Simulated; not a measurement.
Task: Name a neutral molecule of Al, Br, C, Si and H with size of the dipole moment (PBE/def2-TZVPP) between 1.65 and 1.95 D and HOMO–LUMO gap (PBE0/def2-TZVPP) between 6.35 and 6.65 eV (PBE0-D4/def2-TZVP geometry).

Result: `[SiH3][CH2][AlH][Br]` (1.75 D, 6.64 eV). Other molecules can fit too; these were computed, each in one conformer that needn't be the lowest.

Wall-clock time of a run on this molecule: PBE0-D4/def2-TZVP relaxation, 44 s. It ran on 4 threads of Arm Neoverse V1. Shared host; development build.
